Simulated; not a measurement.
`[F][Al]1[NH]C[S]1` + H₂ → `C1[NH][AlH][S]1` + H–F at 298.15 K and 1 bar (hydrogenolysis of the Al–F bond).

Isolated molecules relaxed with PBE0-D4/def2-TZVP; ΔE leaves out vibrations. CBS: MP2 limit from def2 TZ/QZ plus the TZ coupled-cluster correction, frozen cores. This one scheme is used for every species.

```json
{"species": "`[F][Al]1[NH]C[S]1`", "CCSD(T)/CBS energy (Eh)": "-834.27438", "H − E (kJ/mol)": "144.9", "S (J/(mol·K))": "321.7"}
{"species": "H₂", "CCSD(T)/CBS energy (Eh)": "-1.17544", "H − E (kJ/mol)": "35.1", "S (J/(mol·K))": "130.4"}
{"species": "`C1[NH][AlH][S]1`", "CCSD(T)/CBS energy (Eh)": "-734.99416", "H − E (kJ/mol)": "153.3", "S (J/(mol·K))": "298.0"}
{"species": "H–F", "CCSD(T)/CBS energy (Eh)": "-100.39570", "H − E (kJ/mol)": "33.5", "S (J/(mol·K))": "173.6"}
```

H − E and S are ideal-gas, rigid-rotor, harmonic terms from PBE0-D4/def2-TZVP. For small species the MP2-based limit differs from directly extrapolated CCSD(T) by up to some mEh (0.8 for H₂); such offsets cancel only in part. 1 Eh = 2625.50 kJ/mol, R = 8.31446 J/(mol·K).

By hand: ΔE, ΔH, ΔS and ΔG.

ΔE = (-734.99416) + (-100.39570) − (-834.27438) − (-1.17544) = 0.05996 Eh = 157.4 kJ/mol. Δ(H − E) = 153.3 + 33.5 − 144.9 − 35.1 = 6.8, so ΔH = 164.2 kJ/mol. ΔS = 298.0 + 173.6 − 321.7 − 130.4 = 19.5 J/(mol·K). ΔG = 164.2 − 298.15 × (19.5)/1000 = 158.4 kJ/mol.

By hand: the equilibrium constant, and the temperature at which ΔG would vanish if ΔH and ΔS stayed fixed.

log₁₀ K = −ΔG/(RT ln 10) = -27.8. ΔG = 0 at ΔH/ΔS = 8421 K, far beyond where these terms or the molecules hold.

ΔH outweighs TΔS. A doubt of 5 kJ/mol in ΔE shifts log₁₀ K by 0.9 here. These are equilibria of isolated gas molecules and say nothing of rates. Largest T1 diagnostic: 0.013 (customary marks: 0.02 for closed shells, 0.045 for open ones).

Wall-clock times of runs on species here (2 to 8 atoms): PBE0-D4/def2-TZVP relaxation (4 runs), 0.15 to 37 s each; PBE0-D4/def2-TZVP vibrational analysis (4 runs), 0.15 s to 2.7 min each. They ran on 2 to 4 threads of Arm Neoverse V2 (where recorded). Some hosts were shared with other jobs. The program was a development build.
